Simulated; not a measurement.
Isomers of CH6FGeNSi, relaxed with PBE0-D4/def2-TZVP; electronic energies, one conformer each and not always the lowest. Functionals use def2-TZVPP; CBS adds triple-zeta CCSD(T) − MP2 to the MP2 limit of def2-TZVPP and def2-QZVPP.

Outer-core shells of Ge are correlated without core-valence functions. Scalar relativity is left out up to krypton. Spin–orbit coupling is left out.

(1) Order them by energy at frozen-core CCSD(T)/CBS, lowest first. (An estimate is asked.)
A. `N[Si@H]1[GeH2][C@@H]1F`
B. `F[SiH]1C[NH][GeH2]1`
C. `[F][GeH2]/[N]=C/[SiH3]`
D. `N[C]1(F)[SiH2][GeH2]1`
E. `N[Si]1(F)[CH2][GeH2]1`
F. `F[SiH]1C[N]1[GeH3]`

(2) How do MP2/CBS(def2), B2PLYP, ωB97M-V, r2SCAN-D4 place them (kJ/mol, against `N[Si]1(F)[CH2][GeH2]1`)? (An estimate is asked.)

Results:

(1) E (0.0 kJ/mol), B (63.8 kJ/mol), F (85.7 kJ/mol), C (175.7 kJ/mol), A (267.7 kJ/mol), D (351.4 kJ/mol).

(2) The program gave:
```tsv
isomer	MP2/CBS(def2)	B2PLYP	ωB97M-V	r2SCAN-D4
`N[Si@H]1[GeH2][C@@H]1F`	280.1	263.5	262.5	259.8
`F[SiH]1C[N]1[GeH3]`	85.6	77.0	81.7	89.6
`F[SiH]1C[NH][GeH2]1`	67.8	61.5	61.6	69.8
`[F][GeH2]/[N]=C/[SiH3]`	191.4	158.2	173.6	182.5
`N[C]1(F)[SiH2][GeH2]1`	367.9	346.9	343.1	339.4
```

Wall-clock times of runs on species here (11 atoms): PBE0-D4/def2-TZVPP single point (6 runs), 2.8 to 4.7 s each; CCSD(T)/def2-TZVPP single point (6 runs), 3 to 6.6 min each. They ran on 4 threads of various AMD EPYC and Arm Neoverse processors. The hosts were shared, and the program was a development build.
